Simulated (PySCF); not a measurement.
Can point charges reproduce the dipole moment of `C#C[SiH2]C[SiH3]`?

Coordinates (GFN2-xTB, Å) and charges (e) from the PBE0/pcSseg-1 density (PySCF):

```csv
atom,x,y,z,Mulliken,IAO,Hirshfeld,ESP-fitted
C1,2.324,1.795,0.455,-0.1976,-0.1889,-0.0849,-0.3095
C2,1.799,0.713,0.454,-0.1764,-0.3287,-0.1544,-0.2066
Si3,0.983,-0.948,0.421,+0.6964,+0.7829,+0.3614,+0.5292
C4,-0.524,-0.838,-0.733,-0.8547,-0.8238,-0.2425,-0.4417
Si5,-1.922,0.310,-0.154,+0.4920,+0.6085,+0.3125,+0.4391
H6,2.783,2.742,0.457,+0.0633,+0.2025,+0.0977,+0.2917
H7,1.961,-1.921,-0.090,-0.0748,-0.1135,-0.0728,-0.1131
H8,0.579,-1.304,1.787,-0.0680,-0.1173,-0.0711,-0.1012
H9,-0.188,-0.510,-1.718,+0.1778,+0.1677,+0.0458,+0.1307
H10,-0.930,-1.841,-0.873,+0.1721,+0.1640,+0.0443,+0.1177
H11,-3.025,0.259,-1.121,-0.0831,-0.1177,-0.0798,-0.1212
H12,-2.416,-0.141,1.150,-0.0813,-0.1218,-0.0788,-0.1141
H13,-1.429,1.684,-0.053,-0.0656,-0.1140,-0.0771,-0.1009
```

Q: What dipole does each set of charges give (1 e·Å = 4.803 D), and what does the density give?

A: The full density gives (0.03, -0.07, -0.54) D, 0.54 D in size; dipole vectors point from the negative to the positive end.

```
    scheme     μx     μy     μz  size (D)  share of the full size (%)  angle to the full dipole (°)
  Mulliken  -1.21  -1.89   0.65      2.34                         432                           101
       IAO  -0.46  -0.49   0.31      0.74                         137                           111
 Hirshfeld  -0.06  -0.23  -0.08      0.26                          47                            65
ESP-fitted   0.01  -0.08  -0.53      0.53                          99                             3
```

Q: Which set comes closest?

A: Length of the difference vector: ESP-fitted 0.03 D, Hirshfeld 0.49 D, IAO 1.06 D, Mulliken 2.50 D. Closest: ESP-fitted. ESP charges are fitted to the potential around the molecule, whose slowest-falling term is the dipole's. The schemes that divide the density aren't constrained to reproduce the dipole.

Q: What is left for the Hirshfeld atoms' own dipoles?

A: The shares of the density sum to the whole, so what Σ q r misses lies in dipoles about the nuclei. The atomic dipoles sum to (0.03, -0.07, -0.54) − (-0.06, -0.23, -0.08) = (0.09, 0.16, -0.46) D, 0.49 D in size.

Q: With the origin at the mean of the coordinates, (0.000, 0.000, -0.001) Å, which are the largest single terms, by size, of the ESP-fitted dipole along the direction of the full one?

A: C4 -1.72, H9 +1.10, H6 -0.96, C1 +0.86, H8 +0.76 D; all 13 atoms together +0.53 D. The single terms depend on the origin, their sum doesn't.

Q: Give the size of the full dipole in other units.

A: 0.54 D = 0.213 au = 0.113 e·Å = 1.80 × 10⁻³⁰ C·m.

One conformer (not necessarily the lowest) at the GFN2-xTB geometry, without solvent, vibrations or thermal averaging.

The run behind these numbers computed NMR shieldings as well. Time: 22 s of wall time (with the writing of density and orbital grids); peak memory 0.69 GiB. Hardware: one thread of an Intel Xeon Platinum 8488C, shared host with 96 logical CPUs at a one-minute load of 56.

Conformer computed: `[CH:1]#[C:2][SiH2:3][CH2:4][SiH3:5]`: C2–Si3–C4–Si5 -65°.
